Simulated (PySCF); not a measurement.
## Substituent chemical shifts

Parent skeleton `[O:1]=[CH:2][SiH2:3][CH2:4][SiH2:5][PH2:6]`; one hydrogen on atom 4 is replaced by X. Hydrogens on one atom are averaged.

Method: geometry from GFN2-xTB, shielding tensors at PBE0/pcSseg-1 (GIAO), in PySCF 2.14.0 with density-fitted response routines (one computed conformer, one averaged value for each set of equivalent atoms, no solvent, relativity neglected).

References, each an isolated molecule treated in the same way: 17O vs H2O; TMS for 13C and 29Si and 1H; 31P against H3PO4.

(1) Give δ (ppm) for X = CH3, iPr, CHO, CH2SiH3, vinyl, COOCH3.

(2) Which position responds most, and to which substituents?

## Answers

(1) 
```tsv
X	SMILES	O1	C2	Si3	C4	Si5	P6	H(C2)	H(Si3)	H(C4)
CH3	C[C@@H]([SiH2]P)[SiH2]C=O	948.3	247.0	-50.3	-1.2	-38.4	-313.0	12.37	4.37	0.20
iPr	CC(C)[C@H]([SiH2]P)[SiH2]C=O	882.9	256.7	-58.4	15.2	-38.6	-303.5	12.21	4.65	0.64
CHO	O=C[SiH2][C@@H](C=O)[SiH2]P	833.5	240.1	-65.6	41.6	-45.3	-292.0	12.12	4.19	2.39
CH2SiH3	O=C[SiH2][C@@H](C[SiH3])[SiH2]P	947.8	248.8	-59.6	3.4	-36.8	-310.2	12.41	4.54	-0.13
vinyl	C=C[C@@H]([SiH2]P)[SiH2]C=O	971.7	247.8	-51.7	20.4	-39.2	-310.6	12.99	4.29	1.96
COOCH3	COC(=O)[C@@H]([SiH2]P)[SiH2]C=O	831.9	239.2	-71.8	21.5	-42.8	-297.1	12.15	4.27	1.81
```

(2) O1: from 831.9 ppm with COOCH3 to 971.7 ppm with vinyl.

Unscaled 17O shifts of doubly bonded oxygen tend to come out too high, by tens of ppm or more. Experimental scales use liquid or dissolved standards, which lie at an offset from isolated H2O (liquid H2O: subtract about 36 ppm) and H3PO4.

Run times: 6 timed runs behind this (PBE0/pcSseg-1 NMR shielding; inputs of 17 to 24 atoms) took 48 s to 3.3 min of wall time each (median 2.6 min), on one thread of various Arm Neoverse and Intel Xeon processors. The hosts were shared with other jobs, which can slow a run.
